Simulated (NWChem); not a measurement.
```json
[
 {"": "A", "SMILES": "[SiH3][GeH2][SiH3]", "formula": "GeSi2H8", "geometry optimised at": "PBE0/def2-SVP"},
 {"": "B", "SMILES": "C#C/C=C\\I", "formula": "C4H3I", "geometry optimised at": "PBE0/def2-SVP"},
 {"": "C", "SMILES": "C#C/C=C\\Br", "formula": "C4H3Br", "geometry optimised at": "PBE0/def2-SVP"},
 {"": "D", "SMILES": "COc1ccn(C)c1", "formula": "C6H9NO", "geometry optimised at": "B3LYP/6-31G* (spherical d)"}
]
```

**Question.** Rank by vertical ionisation energy (ΔSCF), lowest first, as NWChem gives it at PBE/def2-SVP; def2 core potentials past Kr. Flexible species stand in one conformer each, which need not be the lowest.

**Answer.** D (7.34 eV), B (8.55 eV), C (8.80 eV), A (9.61 eV)
